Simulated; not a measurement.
Total energies of InH2(NCO) (CH2InNO) from the program at PBE0-D4/def2-TZVPD, gas phase (1 Eh = 27.2114 eV = 2625.5 kJ/mol). The reference geometry is relaxed at PBE0-D4/def2-SVP.

```tsv
state	geometry	energy (Eh)
charge 0 singlet	reference	-359.30855
charge -1 doublet	reference	-359.33347
free In atom (doublet)	–	-190.11403
free H atom (doublet)	–	-0.50104
free N atom (quartet)	–	-54.54388
free C atom (triplet)	–	-37.80543
free O atom (triplet)	–	-75.01925
```

In the def2 sets In takes a core potential; there is no spin–orbit coupling.

Task: Work out the vertical electron affinity, to the doublet.

Result: E(charge 0 singlet) − E(charge -1 doublet) = -359.30855 − (-359.33347) = 0.02492 Eh = 0.68 eV.

Task: What is the binding energy per atom against free atoms?

Result: Atoms: 1 × (-190.11403) + 2 × (-0.50104) + 1 × (-54.54388) + 1 × (-37.80543) + 1 × (-75.01925) = -358.48467 Eh. Binding: -358.48467 − (-359.30855) = 0.82388 Eh = 22.42 eV, or 3.74 eV for each of 6 atoms (no zero-point energy, no counterpoise term).

At PBE0-D4/def2-TZVPD the highest occupied level of the charge -1 doublet lies above zero (up to 0.89 eV). By energy differences its removal costs 0.68 eV (vertical, to the charge 0 singlet, at PBE0-D4/def2-TZVPD); a positive level beside a positive removal energy at the same level points to self-interaction error.

Run times: of two timed runs behind this (PBE0-D4/def2-TZVPD single point; inputs of 6 atoms), the shorter took 1.8 s of wall time and the longer 3.6 s, on 4 threads of Arm Neoverse V1. Launch command: `dft run in.yaml --threads 4 --pin off --events-out ev --progress --plain --max-ram 3916MiB`. The hosts were shared with other jobs. The program was a development build.
